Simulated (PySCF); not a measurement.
The aim was a calculation of C$_{5}$H$_{12}$Si, charge -1, doublet, geometry from GFN2-xTB (a state made from the parent by changing its charge; the spin is typed, not shown lowest) (in this run its highest filled SCF level lies above zero, so its values depend strongly on the basis, on diffuse functions most of all) with MP2/STO-3G (PySCF).

The PySCF input:
```python
from pyscf import gto, scf, mp

mol = gto.M(
    atom='''
C     2.160037   -0.841484    1.283490
C     1.485530    0.212292    0.650847
Si   -0.148899    0.142983   -0.144297
C    -0.690799    1.887145   -0.743973
C    -1.549618   -0.528196    1.032183
C    -0.571647   -0.996744   -1.699375
H     3.151848   -0.717700    1.695638
H     1.657100   -1.768476    1.512467
H     2.092720    1.098054    0.466271
H    -1.690055    2.140423   -0.395858
H    -0.698283    1.955224   -1.829381
H    -0.015359    2.652212   -0.373990
H    -1.693463    0.110564    1.902079
H    -2.515936   -0.635845    0.538652
H    -1.265988   -1.510587    1.402976
H     0.031988   -0.736228   -2.569265
H    -0.352404   -2.037319   -1.462791
H    -1.618609   -0.950163   -2.005664
''',
    basis='sto-3g',
    spin=1,
    verbose=3,
)

mf = scf.UHF(mol)
mf.kernel()

pt = mp.MP2(mf)
pt.kernel()
print('E(MP2) = %.10f' % pt.e_tot)
mf.analyze()
```

It wrote (shortened):

```
Traceback (most recent call last):
  File "input.py", line 3, in <module>
  File "site-packages/pyscf/gto/mole.py", line 119, in M
  File "site-packages/pyscf/gto/mole.py", line 2604, in build
  File "site-packages/pyscf/gto/mole.py", line 2392, in nelec
RuntimeError: Electron number 56 and spin 1 are not consistent
Note mol.spin = 2S = Nalpha - Nbeta, not 2S+1
```

Task: What went wrong, and how is it mended?

Result: The charge was left out. The run stops with an error: `RuntimeError: Electron number 56 and spin 1 are not consistent`. Mend: charge=-1.
```diff
     basis='sto-3g',
+    charge=-1,
     spin=1,
```
The mended run converges to -479.68819 Eh.
